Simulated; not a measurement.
Harmonic frequencies (cm⁻¹) at PBE0-D4/def2-TZVP from the program: 98, 118, 189, 301, 390, 473, 534, 608, 648, 691, 858, 914, 932, 943, 1570, 1948, 2199, 2215, 2220, 3534, 3634.

Each molecule was computed in one conformer, which needn't be the lowest.

Problem. Which molecule is it?
A. `[NH2][SbH][SiH3]`
B. `N[SiH2][SbH2]`
C. `ClC1=CCB1`
D. `[SiH3][NH][SbH2]`

Solution. A.

Wall times of runs on species here: PBE0-D4/def2-TZVP vibrational analysis (4 runs), 2.5 to 4.4 min each. They ran on 2 threads of Arm Neoverse V1 or Intel Xeon Platinum 8259CL. Shared hosts; development build.
